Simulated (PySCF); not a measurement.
**Vertical excitation energies**

Species: C5H9ClSi2.
Numbering: `[CH3:1][C:2]#[C:3][SiH2:4]/[C:5]([Cl:6])=[CH:7]\[SiH3:8]` (hydrogens: H9, H10, H11 on C1; H12, H13 on Si4; H14 on C7; H15, H16, H17 on Si8)

Computed, not measured: TDDFT CAM-B3LYP/def2-SVPD, vertical, gas phase, core orbitals frozen in the response (PySCF). The structure is a single PBE0-D3(BJ)/def2-SVP conformer in the gas phase; no vibrational or solvent corrections. Torsions of this conformer, `[CH3:1][C:2]#[C:3][SiH2:4]/[C:5]([Cl:6])=[CH:7]\[SiH3:8]`: C3–Si4–C5–Cl6 179°.

Task: Predict the UV-vis stick spectrum at this level.

Result: 

```
state  E (eV)  ν̃ (cm⁻¹)       f     main configurations (H = HOMO, L = LUMO)
   S1    5.74      46310  0.0001                                H-2→L+1 (63%)
   S2    5.83      46990   0.236                                    H→L (89%)
   S3    5.95      48030  0.0036                   H-1→L (57%), H-2→L+1 (11%)
   S4    6.04      48700   0.017  H-1→L+1 (37%), H-2→L+3 (23%), H-2→L+4 (11%)
   S5    6.20      50000  0.0003    H-1→L+3 (42%), H-1→L+4 (19%), H-3→L (14%)
   S6    6.35      51190  0.0000                     H→L+1 (63%), H→L+5 (10%)
   S7    6.48      52230  0.0017                     H-4→L (47%), H-3→L (47%)
   S8    6.68      53850   0.018                                  H-2→L (88%)
   S9    7.00      56420  0.0003        H-4→L (29%), H-1→L (27%), H-3→L (25%)
  S10    7.08      57110  0.0008        H→L+4 (30%), H→L+1 (21%), H→L+3 (18%)
```

Triplets (Tamm–Dancoff): T1 3.67 eV, H→L (86%); T2 4.83 eV, H-1→L+1 (42%), H-2→L+3 (20%), H-2→L+4 (9%); T3 5.24 eV, H-2→L+1 (49%), H-1→L+3 (15%); T4 5.27 eV, H-2→L+3 (35%), H-1→L+1 (25%), H-2→L+4 (16%).

The lowest singlet lies at 5.74 eV (216 nm, ultraviolet) and is dark (f under 0.0005); its leading configuration is HOMO-2→LUMO+1 (63%). The strongest level in the table is S2 at 5.83 eV (213 nm, f = 0.236). Löwdin shares by element: HOMO carbon 53% or more, chlorine 28%, silicon 6% or more; LUMO carbon 57% or more, silicon 20% (atoms not listed hold the other 23%). The listed states span 1.34 eV, and the widest gap between neighbours is 0.32 eV (S8 to S9). The oscillator strengths of these states sum to 0.278; summed over the whole spectrum of an exact calculation they would give the number of electrons, 84 (Thomas–Reiche–Kuhn). Weighted by f, the mean energy of these states is 5.91 eV. No computed singlet lies in the visible range (380 to 750 nm); the lowest, at 216 nm, stands 2.48 eV above its violet end (3.26 eV). The vertical ionisation energy (ΔSCF) is 9.50 eV, 2.42 eV above S10. The window holds the lowest 10 singlets.

The TDDFT CAM-B3LYP/def2-SVPD run behind this (17 atoms in its input) took 7.6 min of wall time on one thread of Arm Neoverse V2, with a peak memory of 1.5 GiB. The host was shared with other jobs.
